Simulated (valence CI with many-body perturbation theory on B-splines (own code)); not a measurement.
## Forbidden lines of Fl CI

Computed by valence CI with perturbative core correlation (CI+MBPT): four valence electrons over a frozen Dirac-Fock core [Ne], radial functions for each j: 11 s, 11 p, 10 d, 8 f, 5 g, 2 h, with the one-electron correlation potential Σ1 (screened to all orders), the two-electron term Σ2, the three-electron term Σ3, Breit, model QED; selected single and double excitations, second order for the rest, scaled by the run's own slope (own B-spline code, finite nucleus).

The last digits are not significant, and no measured levels were compared; by estimate large intervals hold to a few tenths of a per cent, small ones and those within an open d or f shell to about a per cent. Among the levels kept, up to 1000 cm⁻¹ of a level comes from second order outside the variational space, and about a tenth of that is noise between levels of different J, which matters for small intervals. The start configuration was taken from a lighter ion of the sequence.

Lines 1 to 50 of 70 in falling wavelength, among levels below 92920 × 10³ cm⁻¹, chosen from the decays that carry over 1 % of a level's rate. Wavelengths and rates use the calculated energies. Electric multipoles are in the length gauge, E1 and E2 with the static RPA response of the core. Weak lines are less certain than strong ones. Lines between different terms over intervals too small for the method are left out, as are lines whose strength nearly cancels.

Levels are named by their leading jj configuration (3d3/2^4 stands for four electrons in 3d with j = 3/2), which in mixed levels can hold well under half, so a name can repeat and another be missing. Letters in brackets count levels of one name in rising energy.

| λ vac (nm) | Upper | Lower | Type | A (s⁻¹) | Branch % |
| --- | --- | --- | --- | --- | --- |
| 2.120 | (3s 3p1/2 3p3/2 3d5/2) J=5 | (3s 3p1/2 3p3/2 3d3/2) J=4 | M1 | 1.16e+09 | 1.5 |
| 0.3827 | (3s 3p1/2 3p3/2 3d5/2) J=4 [a] | (3s 3p1/2^2 3d5/2) J=3 | M1 | 1.48e+11 | 11.5 |
| 0.3799 | (3s 3p1/2 3p3/2 3d5/2) J=3 [a] | (3s 3p1/2^2 3d5/2) J=2 | M1 | 6.36e+10 | 1.0 |
| 0.3796 | (3s 3p1/2 3p3/2 3d3/2) J=3 [a] | (3s 3p1/2^2 3d3/2) J=2 | M1 | 7.70e+10 | 1.2 |
| 0.3795 | (3s 3p1/2 3p3/2 3d3/2) J=0 | (3s 3p1/2^2 3d3/2) J=1 | M1 | 1.52e+11 | 7.8 |
| 0.3791 | (3s 3p1/2 3p3/2 3d3/2) J=1 [a] | (3s 3p1/2^2 3d3/2) J=1 | M1 | 1.43e+11 | 2.6 |
| 0.3783 | (3s 3p1/2 3p3/2 3d5/2) J=5 | (3s 3p1/2^2 3d5/2) J=3 | E2 | 2.83e+10 | 36.3 |
| 0.3770 | (3s 3p1/2 3p3/2 3d5/2) J=1 [a] | (3s 3p1/2^2 3d5/2) J=2 | M1 | 1.35e+11 | 1.9 |
| 0.3766 | (3s 3p1/2 3p3/2 3d5/2) J=3 [a] | (3s 3p1/2^2 3d5/2) J=3 | M1 | 9.91e+10 | 1.6 |
| 0.3762 | (3s 3p1/2 3p3/2 3d3/2) J=4 | (3s 3p1/2^2 3d3/2) J=2 | E2 | 3.12e+10 | 7.5 |
| 0.3761 | (3s^2 3p3/2 3d5/2) J=4 | (3s^2 3p1/2 3d5/2) J=3 | M1 | 1.39e+11 | 44.4 |
| 0.3761 | (3s^2 3p3/2 3d5/2) J=4 | (3s^2 3p1/2 3d5/2) J=3 | E2 | 1.18e+10 | 3.8 |
| 0.3755 | (3s^2 3p3/2 3d5/2) J=4 | (3s^2 3p1/2 3d5/2) J=2 | E2 | 2.23e+10 | 7.1 |
| 0.3747 | (3s^2 3p1/2 3p3/2) J=1 | (3s^2 3p1/2^2) J=0 | M1 | 1.84e+11 | 100.0 |
| 0.3733 | (3s^2 3p1/2 3p3/2) J=2 | (3s^2 3p1/2^2) J=0 | E2 | 2.90e+10 | 100.0 |
| 0.3733 | (3s^2 3p3/2 3d5/2) J=2 | (3s^2 3p1/2 3d5/2) J=2 | M1 | 1.08e+11 | 3.4 |
| 0.3725 | (3s^2 3p3/2^2) J=2 | (3s^2 3p1/2 3p3/2) J=2 | M1 | 1.39e+11 | 18.2 |
| 0.3725 | (3s^2 3p3/2^2) J=2 | (3s^2 3p1/2 3p3/2) J=2 | E2 | 5.10e+10 | 6.7 |
| 0.3711 | (3s^2 3p3/2^2) J=2 | (3s^2 3p1/2 3p3/2) J=1 | M1 | 1.39e+11 | 18.2 |
| 0.3711 | (3s^2 3p3/2^2) J=2 | (3s^2 3p1/2 3p3/2) J=1 | E2 | 2.20e+10 | 2.9 |
| 0.3704 | (3s^2 3p3/2 3d5/2) J=3 | (3s^2 3p1/2 3d5/2) J=3 | M1 | 7.68e+10 | 1.1 |
| 0.3686 | (3s^2 3p3/2^2) J=0 | (3s^2 3p1/2 3p3/2) J=2 | E2 | 7.53e+10 | 11.8 |
| 0.3676 | (3s^2 3p3/2 3d5/2) J=1 | (3s^2 3p1/2 3d5/2) J=2 | M1 | 1.41e+11 | 2.7 |
| 0.3672 | (3s^2 3p3/2^2) J=0 | (3s^2 3p1/2 3p3/2) J=1 | M1 | 2.86e+11 | 44.9 |
| 0.3438 | (3s 3p1/2 3p3/2 3d5/2) J=5 | (3s^2 3p1/2 3d5/2) J=3 | M2 | 1.29e+09 | 1.7 |
| 0.3405 | (3s 3p1/2^2 3p3/2) J=2 | (3s^2 3p1/2^2) J=0 | M2 | 1.33e+09 | 1.7 |
| 0.3083 | (3s 3p1/2 3p3/2 3d3/2) J=4 | (3s^2 3p1/2 3p3/2) J=2 | E2 | 5.63e+10 | 13.5 |
| 0.3074 | (3s 3p1/2 3d3/2 3d5/2) J=5 | (3s^2 3p1/2 3d5/2) J=3 | E2 | 6.66e+10 | 1.8 |
| 0.3063 | (3s 3p1/2^2 3d3/2) J=2 | (3s^2 3p1/2^2) J=0 | E2 | 7.00e+10 | 33.4 |
| 0.3056 | (3p1/2^2 3d3/2^2) J=2 | (3s 3p1/2^2 3d3/2) J=2 | E2 | 1.33e+11 | 10.0 |
| 0.3054 | (3p1/2^2 3d3/2 3d5/2) J=4 | (3s 3p1/2^2 3d5/2) J=2 | E2 | 6.47e+10 | 1.6 |
| 0.3051 | (3p1/2^2 3d3/2 3d5/2) J=3 | (3s 3p1/2^2 3d5/2) J=3 | E2 | 5.78e+10 | 1.5 |
| 0.3046 | (3p1/2^2 3d3/2^2) J=2 | (3s 3p1/2^2 3d3/2) J=1 | E2 | 6.04e+10 | 4.6 |
| 0.3036 | (3p1/2^2 3d3/2 3d5/2) J=2 | (3s 3p1/2^2 3d5/2) J=3 | E2 | 7.80e+10 | 1.9 |
| 0.3027 | (3p1/2^2 3d3/2 3d5/2) J=1 | (3s 3p1/2^2 3d5/2) J=3 | E2 | 9.31e+10 | 2.2 |
| 0.3021 | (3p1/2^2 3d3/2^2) J=0 | (3s 3p1/2^2 3d3/2) J=2 | E2 | 2.03e+11 | 23.8 |
| 0.2675 | (3s 3p1/2 3p3/2 3d5/2) J=3 [a] | (3s^2 3p1/2 3p3/2) J=1 | E2 | 8.59e+10 | 1.4 |
| 0.2672 | (3s 3p1/2 3d5/2^2) J=2 [a] | (3s^2 3p1/2 3d5/2) J=2 | E2 | 1.42e+11 | 1.8 |
| 0.2667 | (3s 3p1/2 3p3/2 3d5/2) J=4 [b] | (3s^2 3p1/2 3p3/2) J=2 | E2 | 1.70e+11 | 1.1 |
| 0.2661 | (3s 3p1/2 3p3/2 3d5/2) J=1 [a] | (3s^2 3p1/2 3p3/2) J=1 | E2 | 1.83e+11 | 2.6 |
| 0.2659 | (3p1/2^2 3d5/2^2) J=4 | (3s 3p1/2^2 3d5/2) J=2 | E2 | 1.30e+11 | 1.8 |
| 0.2659 | (3s 3p1/2 3d5/2^2) J=3 [a] | (3s^2 3p1/2 3d5/2) J=3 | E2 | 8.62e+10 | 1.1 |
| 0.2656 | (3s 3p1/2 3d3/2 3d5/2) J=3 [b] | (3s^2 3p1/2 3d3/2) J=2 | E2 | 2.00e+11 | 1.7 |
| 0.2656 | (3p1/2^2 3d3/2 3d5/2) J=3 | (3s 3p1/2^2 3d3/2) J=2 | E2 | 1.20e+11 | 3.0 |
| 0.2656 | (3s 3p1/2 3d5/2^2) J=4 [b] | (3s^2 3p1/2 3d5/2) J=3 | E2 | 3.67e+11 | 4.7 |
| 0.2653 | (3s 3p1/2 3d3/2 3d5/2) J=4 [b] | (3s^2 3p1/2 3d3/2) J=2 | E2 | 2.21e+11 | 1.4 |
| 0.2652 | (3s 3p1/2 3d5/2^2) J=3 [b] | (3s^2 3p1/2 3d5/2) J=2 | E2 | 3.22e+11 | 3.0 |
| 0.2650 | (3s 3p1/2^2 3d5/2) J=2 | (3s^2 3p1/2^2) J=0 | E2 | 2.44e+11 | 6.3 |
| 0.2649 | (3s 3p1/2 3d5/2^2) J=2 [b] | (3s^2 3p1/2 3d5/2) J=3 | E2 | 2.89e+11 | 2.9 |
| 0.2649 | (3s 3p1/2 3d3/2 3d5/2) J=2 [b] | (3s^2 3p1/2 3d3/2) J=2 | E2 | 2.07e+11 | 2.0 |

Run time: the calculation behind this needed 1.9 min of wall time on one thread of Arm Neoverse V2. The host was shared, so the time is rough.
